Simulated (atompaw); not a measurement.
# Building the PAW (atompaw) potential for potassium (LDA (PW92), scalar-relativistic).

The input file (atompaw 4.2.0.5):

```
K 19
LDA-PW scalarrelativistic loggrid 1500 logderivrange -5 5 251
4 4 0 0 0 0
4 0 1
4 1 0
0 0 0
c
c
v
v
c
v
v
2
2.75 2.75 2.60 2.35
n
n
y
0.2
y
1.75
n
custom rrkj gramschmidtortho sinc
bessel
1.80
2.10
2.35
2.60
2.75
2.75
PWSCFOUT
UPFDX 0.0125d0 UPFXMIN -7.d0 UPFZMESH 19.d0
END
```

Command:

```bash
atompaw < K.input > K.log
```

Output (summary file):

```
Completed calculations for K (AE)

 Exchange-correlation type: LDA, Perdew-Wang correlation

 Radial integration grid is logarithmic
 r0 =   4.2633078E-04 h =   8.1002849E-03   n =      1500 rmax =   8.0000000E+01

 Scalar relativistic calculation

 AEatom converged in  32 iterations
   nz     =  19.00
   delta  =       4.218112176492E-17

 All Electron Orbital energies:
  n  l      occupancy      energy
  1  0      2.0000000E+00 -2.5809277E+02
  2  0      2.0000000E+00 -2.5890133E+01
  3  0      2.0000000E+00 -2.5858139E+00
  4  0      1.0000000E+00 -1.7843868E-01
  2  1      6.0000000E+00 -2.0581234E+01
  3  1      6.0000000E+00 -1.3846345E+00
  4  1      0.0000000E+00 -6.1618160E-02

 Total energy
   Total                    :    -1201.11737189017094

 ---
 Completed calculations for K (SC)

 Exchange-correlation type: LDA, Perdew-Wang correlation

 Radial integration grid is logarithmic
 r0 =   4.2633078E-04 h =   8.1002849E-03   n =      1500 rmax =   8.0000000E+01

 Scalar relativistic calculation

 SCatom converged in   1 iterations
   nz     =  19.00
   delta  =       4.361107127320E-17

 Valence Electron Orbital energies:
  n  l      occupancy      energy
   3  0      2.0000000E+00 -2.5858139E+00
   4  0      1.0000000E+00 -1.7843868E-01
   3  1      6.0000000E+00 -1.3846345E+00
   4  1      0.0000000E+00 -6.1618160E-02

 Total energy
   Total                    :    -1201.11737189113569
   Valence                  :     -109.79170935781730

 PAW parameters:
       lmax =            2
         rc =    2.7515338895680177
        irc =         1084
   rc_shape =    2.7515338895680177
    rc_vloc =    2.5998337502333788
    rc_core =    2.3589753291243070
   Vloc: truncated form - Vps(r)=A.sin(qr)/r for r<rc
   Projector type: RRKJ pseudization + Gram-Schmidt ortho.
   Sinc^2 compensation charge shape zeroed at rc

 Number of basis functions     6
 No.   n  nodes  l      Energy         Cp coeff         Occ
  1    3    2    0   -0.2585814E+01  0.1000000E+01  0.2000000E+01
  2    4    3    0   -0.1784387E+00  0.3442030E+00  0.1000000E+01
  3    3    1    1   -0.1384634E+01  0.1000000E+01  0.6000000E+01
  4    4    2    1   -0.6161816E-01  0.4170467E+00  0.0000000E+00
  5  999    0    2    0.2000000E+00  0.1000000E+01  0.0000000E+00
  6  999    1    2    0.1750000E+01 -0.3554993E+01  0.0000000E+00

 Eigenvalues of overlap operator (in the basis of projectors):
    1        1.86489089E-01
    2        3.36006149E-01
    3        6.55813991E-01
    4        1.05602131E+01
    5        2.47657372E+01
    6        1.91037862E+02

 Orbital leakage outside PAW augmentation regions
   orb  is_core?  %out_of_sphere
   1 0    T          -0.00
   2 0    T           0.00
   3 0    F           1.01
   4 0    F          90.50
   2 1    T           0.00
   3 1    F           3.61
   4 1    F          97.51

 Summary of PAW energies
   Total valence energy     :   -109.79170795720103
   Smooth energy            :     11.17891829277183
   One center               :   -120.97062624997285
   Smooth kinetic           :     14.20637326701816
   Vloc energy              :      3.53702761475559
   Smooth exch-corr         :     -7.02930075699801
   One-center xc            :    -56.53584773809653
```

The run took about 2 s on one core of a shared server CPU.
